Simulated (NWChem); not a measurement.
|  | SMILES | formula | geometry optimised at |
|---|---|---|---|
| A | [I][Mg][S]C | CH3IMgS | PBE0/def2-SVP |
| B | [Mg]([S]C)[F] | CH3FMgS | PBE0/def2-SVP |
| C | [Cl][Mg][S]C | CH3ClMgS | PBE0/def2-SVP |
| D | [S]([MgH])C | CH4MgS | PBE0/def2-SVP |

Problem. Rank by static isotropic polarisability, lowest first, as NWChem gives it at PBE/def2-SVPD; def2 core potentials past Kr. Flexible species stand in one conformer each, which need not be the lowest.

Solution. B (60.7 bohr³), D (69.6 bohr³), C (77.8 bohr³), A (105.1 bohr³)
